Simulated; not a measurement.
All-electron atom: Ru10+ in [Ar] 3d(3/2: 4, 5/2: 5) 4s2 4p(1/2: 2, 3/2: 3) (not the ground configuration). All-electron calculation, Dirac Kohn-Sham, relativistic LDA (MacDonald-Vosko exchange, VWN5 correlation), spin-unpolarised, spherical densities, finite nucleus; Fermi nuclear charge, rms radius 4.4809 fm. Program: a radial shooting solver on a logarithmic mesh with Libxc functionals.

X-ray form factor f0, the Fourier transform of the density (f0(0) = 34):

sin(theta)/lambda (1/angstrom),f0 (electrons)
0.05,33.809
0.1,33.249
0.15,32.362
0.2,31.207
0.25,29.860
0.3,28.397
0.4,25.394
0.5,22.614
0.6,20.232
0.8,16.541
1,13.671
1.25,10.725
1.5,8.519
2,6.124

The run behind this took 0.1 s (wall time) on one thread (processor not recorded).
